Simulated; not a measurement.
Results of a calculation; reference values are marked as such.
All-electron atom: Ga I in [Ar] 3d10 4s1.5 4p1 4d0.5 (fractional occupations, a model configuration). Code: a radial shooting solver on a logarithmic mesh with Libxc functionals. Model: scalar-relativistic Kohn-Sham, r2SCAN, spin-polarised, spherical densities, finite nucleus; open shells are filled with parallel spins first; meta-GGA in the generalised Kohn-Sham scheme; Fermi nuclear charge, rms radius 3.9973 fm.

Radial electron density D(r) = 4 pi r^2 rho(r):

r (bohr)  D(r) (e/bohr)  spin D(r)
0.002631          1.740   0.000400
0.003112          2.343   0.000538
0.003652          3.095   0.000710
0.00432           4.119   0.000943
0.00507           5.370    0.00123
0.005998          7.034    0.00160
0.007038          9.007    0.00205
0.008326          11.54    0.00261
0.00977           14.41    0.00324
0.01156           17.90    0.00399
0.01356           21.61    0.00476
0.01604           25.74    0.00559
0.01883           29.65    0.00632
0.02227           33.36    0.00694
0.02614           36.12    0.00731
0.03092           37.77    0.00742
0.03628           37.89    0.00734
0.04292           36.53    0.00732
0.05037           34.26    0.00786
0.05911           31.89    0.00959
0.06992           30.49     0.0134
0.08205           31.16     0.0192
0.09706           34.26     0.0266
0.1139            38.65     0.0324
0.1347            42.74     0.0331
0.1581            43.90     0.0251
0.187             40.85    0.00729
0.2195            34.49    -0.0129
0.2597            26.89    -0.0255
0.3047            21.98    -0.0186
0.3605            21.14    0.00861
0.423             23.59     0.0388
0.5004            26.36     0.0486
0.5872            26.41     0.0257
0.6946            22.91    -0.0152
0.8151            17.46    -0.0320
0.9643            11.58     0.0142
1.132             7.194      0.132
1.339             4.273      0.309
1.571             2.763      0.481
1.843             1.971      0.607
2.181             1.470      0.647
2.559             1.087      0.588
3.027            0.7251      0.454
3.552            0.4369      0.305
4.202            0.2211      0.169
4.931            0.1010     0.0842
5.833           0.04272     0.0389
6.846           0.02442     0.0237
8.098           0.02316     0.0231
9.503           0.02737     0.0274
11.24           0.03232     0.0323
13.19           0.03560     0.0356
15.61           0.03429     0.0343
18.31           0.02687     0.0269
21.66           0.01518     0.0152
25.42          0.006028    0.00603
30.07          0.001469    0.00147
35.29         0.0002498   0.000250

D(r) has 4 maxima, at r = 0.0340, 0.153, 0.542, 13.8 bohr, and minima at 0.0722, 0.341, 7.54 bohr, inside which lie 2.09, 10.91, 30.54 electrons.

Timing: the calculation behind this took 0.33 s (wall time) on one thread (processor not recorded).
